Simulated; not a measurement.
A set of 12 reactions (bond dissociation), with CCSD(T)/CBS values in kJ/mol:

| reaction | ΔE |
| --- | --- |
| `[F][GaH][F]` → `[F][Ga][F]`• + H• | 365.2 |
| `C[SiH2][SiH2]O` → `C[SiH2]`• + `O[SiH2]`• | 333.3 |
| `S[SiH](S)Cl` → `[SH]`• + `S[SiH]Cl`• | 388.8 |
| `CC(C)[SiH](F)F` → `C[CH]C`• + `F[SiH]F`• | 397.9 |
| `[F][Sn]([F])([Br])[Br]` → Br• + `[F][Sn]([F])[Br]`• | 335.5 |
| `O[SiH](O)N[SiH](Cl)Cl` → `[NH][SiH](Cl)Cl`• + `O[SiH]O`• | 534.2 |
| `CNCF` → `[CH2]F`• + `C[NH]`• | 414.3 |
| `[SiH3]Br` → Br• + `[SiH3]`• | 417.8 |
| `[F][Ge]([F])([SiH3])[Cl]` → `[F][Ge]([F])[Cl]`• + `[SiH3]`• | 338.4 |
| `C#C[SiH](F)F` → F• + `C#C[SiH]F`• | 687.2 |
| `C[SiH](Cl)N=C=O` → Cl• + `C[SiH]N=C=O`• | 491.5 |
| `BC(C)=O` → `[BH2]`• + `C[C]=O`• | 396.3 |

Calculated with an electronic-structure code (gas phase, PBE0-D4/def2-TZVP geometries, no zero-point term in ΔE). CCSD(T)/CBS adds triple-zeta CCSD(T) − MP2 to the extrapolated MP2 energy (def2 sets, frozen cores). This one scheme is used for every species, atoms too. Functionals use def2-TZVPP. B3LYP here is the variant with VWN-RPA as its local correlation; programs differ in this. No spin–orbit coupling; open shells (•) take unrestricted orbitals. Spin–orbit coupling would lower the free atoms: a little for Cl, F; clearly for Br. Elements past krypton have def2 core potentials. Bonds to Br, Ga, Ge, Sn are less sure, by a few kJ/mol each and by 10 to 20 or more in all where they break to atoms, as the def2 sets lack core-valence functions. Scalar relativity is left out up to krypton. Each species was taken in one conformer, which may not be the lowest. Close contacts that the SMILES don't draw, and that count in the energies: O···B 1.75 Å in `BC(C)=O`.

**Question.** Give the mean, mean absolute and largest difference (level minus CCSD(T)/CBS, kJ/mol) for: PBE-D4, r2SCAN-D4, PBE0-D4, B3LYP-D4, B2PLYP, PBE, PBE0, B3LYP, HF/def2-TZVPP, MP2/def2-TZVPP, SCS-MP2/def2-TZVPP, HF/def2-QZVPP, MP2/def2-QZVPP, CCSD/CBS(def2). (Estimate.)

**Answer.** Computed: 
```tsv
level	mean	mean absolute	largest
PBE-D4	-22.9	24.3	-40.0
r2SCAN-D4	-28.5	28.5	-41.8
PBE0-D4	-21.0	21.0	-38.6
B3LYP-D4	-28.3	28.3	-47.3
B2PLYP	-24.7	24.7	-39.5
PBE	-30.0	30.5	-54.5
PBE0	-27.3	27.3	-40.5
B3LYP	-39.8	39.8	-59.4
HF/def2-TZVPP	-121.3	121.3	-170.1
MP2/def2-TZVPP	1.8	10.9	23.5
SCS-MP2/def2-TZVPP	-4.5	8.3	-16.6
HF/def2-QZVPP	-121.6	121.6	-167.3
MP2/def2-QZVPP	10.1	14.5	36.0
CCSD/CBS(def2)	-8.0	8.1	-11.6
```

The largest T1 diagnostic in the set is 0.024, for `C#C[SiH]F`• (customary mark 0.045).

CCSD(T)/CBS is a level of theory with its own doubt, and the functionals carry their triple-zeta basis error, so these figures describe this set and don't rank the functionals.

Wall-clock times of runs on species here (2 to 14 atoms): PBE-D4/def2-TZVPP single point (30 runs), 0.6 to 9.5 s each on 2 to 4 threads, plus one NVIDIA H100 GPU for 2 of the runs; r2SCAN-D4/def2-TZVPP single point (30 runs), 1.1 to 12 s each on 2 to 4 threads, plus one NVIDIA H100 GPU for 2 of the runs; MP2/def2-QZVPP single point (20 runs), 6 to 42 s each on 2 to 4 threads, plus one NVIDIA H100 GPU for 2 of the runs; PBE0-D4/def2-TZVP vibrational analysis (29 runs), 1.7 s to 2.9 min each on 2 to 4 threads, plus one NVIDIA H100 GPU for one of the runs. They ran on various AMD EPYC and Arm Neoverse processors (where recorded). Some hosts and some GPUs were shared, so the times are rough. The program was a development build.
